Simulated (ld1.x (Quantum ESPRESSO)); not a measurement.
## Building the TM potential for polonium (Po) (LDA (PZ), scalar-relativistic).

ld1.x (Quantum ESPRESSO) 7.5 input, shortened:

```
&input
   title='Po', zed=84., rel=1, dft='PZ', iswitch=3,
   config='[Xe] 4f14 5d10 6s1.5 6p4.5'
 /
 &inputp
   pseudotype=2, tm=.true., lloc=3,
   nlcc=.true., new_core_ps=.true.
 /
4
6S  1  0   1.50   0.00  1.40  1.40  0.0
6P  2  1   4.50   0.00  2.05  2.05  0.0
5D  3  2  10.00   0.00  0.45  0.45  0.0
4F  4  3  14.00   0.00  0.55  0.55  0.0
 &test
   configts(1)='4f14 5d10 6s1.5 6p4.5'
 /
```

All-electron outer shells of the reference configuration (LDA (PZ), scalar-relativistic, ld1.x):

```
shell  level (eV)  outermost node (bohr)  outermost maximum (bohr)
   4f     -174.36                      –                      0.34
   5s     -172.98                   0.43                      0.76
   5p     -107.12                   0.47                      0.83
   5d      -34.12                   0.50                      0.99
   6s      -17.70                   0.96                      1.77
   6p       -6.13                   1.10                      2.27
```

Q: Does this generation succeed?

A: No. ld1.x (Quantum ESPRESSO) 7.5 stopped with "run_pseudo: Errors in PS-KS equation": the pseudo-atom solver did not find the valence states with the expected number of nodes, which is the usual sign of a ghost state. The 5d radius of 0.45 bohr lies inside the outermost node of the all-electron wave at 0.50 bohr. Before that it printed "Warning: n=3, l=2 expected 0 nodes, found 1".

Cost: the calculation behind this lasted 1.1 s of wall time on one thread (processor not recorded).
